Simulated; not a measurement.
Input:

Input:
```yaml
crystal:
  periodic: [false, false, false]
  atoms:
    - {symbol: Ba, position_ang: [-0.00000000, -0.00000000, -0.62886067]}
    - {symbol: Cl, position_ang: [0.00000000, 0.00000000, 2.07154102]}
basis:
  gaussian:
    orbitals: def2-TZVPD
hamiltonian:
  xc: {name: BHLYP}
total_charge: 1
```

Question: Predict the final energy.

Answer: -485.51404 Eh (BHLYP/def2-TZVPD). The basis has 86 functions.

This state (charge 1, singlet) is run at the relaxed geometry of the species with charge 0 and multiplicity 2.
